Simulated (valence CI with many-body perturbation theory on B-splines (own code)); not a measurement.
# Lv+: electric-dipole lines

Method: relativistic CI+MBPT: five valence electrons over a frozen Dirac-Fock core [Rn] 5f14 6d10, a basis of 9 s, 9 p, 8 d, 6 f, 3 g, 1 h functions for each j, with the one-electron correlation potential Σ1, the two-electron term Σ2, the three-electron term Σ3, Breit, model QED; selected CI, second order for the rest, scaled by the run's own slope (own B-spline code, finite nucleus).

Mean errors against measured p-block spectra of neutral and singly charged atoms are about 60 cm⁻¹ for light ones, 150 cm⁻¹ for heavy ones and 200 to 350 for 6p and 7p shells, the worst levels three or four times that. The start configuration was taken from a lighter ion of the sequence.

Lines 51 to 73 of 73 in falling wavelength, among levels below 89308 cm⁻¹, chosen from the strongest by gf and those to the six lowest levels. Wavelengths and rates use the calculated energies, so an error of 300 cm⁻¹ moves a line at 3822 Å by 1.1 % and its rate by three times that or more. Electric multipoles are in the length gauge, E1 and E2 with the static RPA response of the core. Weak lines are less certain than strong ones. Lines between different terms over intervals too small for the method are left out, as are lines whose strength nearly cancels. The highest levels of a list are the least certain.

Levels are named by their leading jj configuration (3d3/2^4 stands for four electrons in 3d with j = 3/2), which in mixed levels can hold well under half, so a name can repeat and another be missing.

```
λ vac (Å)                        Upper                       Lower   A (s⁻¹)  S (a.u.) with core polarisation  S without
     3822   (7s^2 7p1/2^2 8d5/2) J=5/2  (7s^2 7p1/2 7p3/2^2) J=3/2  8.23e+05                         1.36e-01   1.35e-01
     3763   (7s^2 7p1/2 7p3/2^2) J=1/2     (7s^2 7p1/2^2 8s) J=1/2  1.51e+05                         7.94e-03   8.78e-03
     3420   (7s^2 7p1/2^2 7f5/2) J=5/2  (7s^2 7p1/2^2 7d5/2) J=5/2  1.37e+06                         1.62e-01   1.81e-01
     3408   (7s^2 7p1/2^2 7f7/2) J=7/2  (7s^2 7p1/2^2 7d5/2) J=5/2  2.39e+07                         3.74e+00   4.12e+00
     3326   (5g7/2 7s^2 7p1/2^2) J=7/2  (7s^2 7p1/2 7p3/2^2) J=5/2  3.37e+05                         4.90e-02   5.07e-02
     3302   (7s^2 7p1/2^2 9d3/2) J=3/2  (7s^2 7p1/2 7p3/2^2) J=5/2  2.74e+03                         1.95e-04   1.60e-04
     3193     (7s^2 7p1/2^2 10s) J=1/2  (7s^2 7p1/2^2 8p1/2) J=1/2  1.92e+07                         6.16e-01   5.99e-01
     3188     (7s^2 7p1/2^2 10s) J=1/2  (7s^2 7p1/2 7p3/2^2) J=3/2  7.66e+05                         2.45e-02   2.47e-02
     3129   (7s^2 7p1/2^2 7f5/2) J=5/2  (7s^2 7p1/2^2 7d3/2) J=3/2  3.64e+07                         3.30e+00   3.64e+00
     3115  (7s^2 7p1/2^2 10p1/2) J=1/2  (7s^2 7p1/2^2 7d3/2) J=3/2  1.55e+06                         4.61e-02   3.83e-02
     2891   (7s^2 7p1/2^2 9d3/2) J=3/2  (7s^2 7p1/2^2 8p1/2) J=1/2  4.33e+07                         2.07e+00   2.07e+00
     2887   (7s^2 7p1/2^2 9d3/2) J=3/2  (7s^2 7p1/2 7p3/2^2) J=3/2  1.12e+05                         5.33e-03   5.68e-03
     2582      (7s^2 7p1/2^2 8s) J=1/2  (7s^2 7p1/2^2 7p3/2) J=3/2  4.48e+08                         7.61e+00   8.09e+00
     2548   (7s^2 7p1/2^2 9p1/2) J=1/2     (7s^2 7p1/2^2 8s) J=1/2  4.77e+05                         7.78e-03   2.27e-03
     2325   (7s^2 7p1/2^2 9p3/2) J=3/2     (7s^2 7p1/2^2 8s) J=1/2  4.26e+07                         1.06e+00   1.13e+00
     2002  (7s^2 7p1/2^2 10p1/2) J=1/2     (7s^2 7p1/2^2 8s) J=1/2  2.27e+06                         1.80e-02   1.18e-02
     1768   (7s^2 7p1/2^2 7d3/2) J=3/2  (7s^2 7p1/2^2 7p3/2) J=3/2  1.54e+08                         1.69e+00   1.92e+00
     1687   (7s^2 7p1/2^2 7d5/2) J=5/2  (7s^2 7p1/2^2 7p3/2) J=3/2  1.03e+09                         1.46e+01   1.65e+01
     1388      (7s^2 7p1/2^2 9s) J=1/2  (7s^2 7p1/2^2 7p3/2) J=3/2  1.09e+08                         2.88e-01   3.29e-01
     1257   (7s^2 7p1/2^2 8d3/2) J=3/2  (7s^2 7p1/2^2 7p3/2) J=3/2  2.60e+07                         1.02e-01   1.33e-01
     1242   (7s^2 7p1/2^2 8d5/2) J=5/2  (7s^2 7p1/2^2 7p3/2) J=3/2  2.65e+08                         1.50e+00   1.85e+00
     1167     (7s^2 7p1/2^2 10s) J=1/2  (7s^2 7p1/2^2 7p3/2) J=3/2  2.95e+07                         4.63e-02   5.65e-02
     1124   (7s^2 7p1/2^2 9d3/2) J=3/2  (7s^2 7p1/2^2 7p3/2) J=3/2  5.01e+06                         1.40e-02   2.09e-02
```

Time and hardware: the run behind this took 6.6 min (wall time) on one thread of Intel Xeon at 2.3 GHz. The host was shared with other jobs, which can slow a run.
